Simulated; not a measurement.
# Two structures, one formula

Two relaxed structures of C$_{2}$H$_{6}$BO (charge +1), singlet (PBE0-D4/def2-TZVP; forces vanish, vibrations not checked).

A:

```xyz
10
angstrom
C -1.1623 0.5887 -0.3708
C 0.3153 0.1800 -0.5843
B 0.8689 -0.5849 0.5717
O 1.2187 -1.2076 1.5865
H -1.8052 -0.2829 -0.2531
H -1.2767 1.2355 0.4984
H -1.4890 1.1387 -1.2524
H 0.9571 1.0591 -0.7343
H 0.4329 -0.4463 -1.4793
H 1.9402 -1.6803 2.0176
```

B:

```
atom    x (Å)    y (Å)    z (Å)
  C1  -1.3216   0.6795  -0.3566
  C2   0.9433  -0.7364   0.1400
  B3   0.2031   0.5206  -0.4049
  O4   1.2668  -0.8452   1.3553
  H5  -1.9133  -0.2171  -0.1809
  H6  -1.4589   1.3427   0.5202
  H7  -1.7035   1.2495  -1.2055
  H8   0.9584   1.3335  -0.8584
  H9   1.2249  -1.5536  -0.5385
 H10   1.7532  -1.6591   1.5882
```

Basis: def2-TZVPP; cores frozen in the correlated methods. B3LYP uses VWN-RPA correlation.

Question: Which structure is lower at CCSD(T), and by how much? (To be estimated.)

Answer: Computed: A, by 220.6 kJ/mol (electronic energy, against the other). By their contacts, A is C₂H₆BO ([CH3][CH2][B][OH]), total charge +1 and B is C₂H₆BO ([CH3][BH][CH][OH]), total charge +1.

All methods give the same order:

```csv
method,E(B) − E(A) (kJ/mol)
PBE-D4,207.4
r2SCAN-D4,215.5
PBE0-D4,217.5
B3LYP-D4,213.4
wB97M-V,221.7
HF,209.8
MP2,239.0
CCSD,220.9
CCSD(T),220.6
```

T1 diagnostic: at most 0.017.

Labels in which every atom is bracketed show which atoms are joined, not bond orders.

For scale, one of the runs: CCSD(T)/def2-TZVPP, 208 basis functions, launched by `dft run in.yaml --threads 2 --pin off --events-out ev --progress --plain --max-ram 4352MiB`. Hardware: 2 CPU threads of an Arm Neoverse V1, shared host. Wall time 98 s; peak host memory 2.9 GiB.
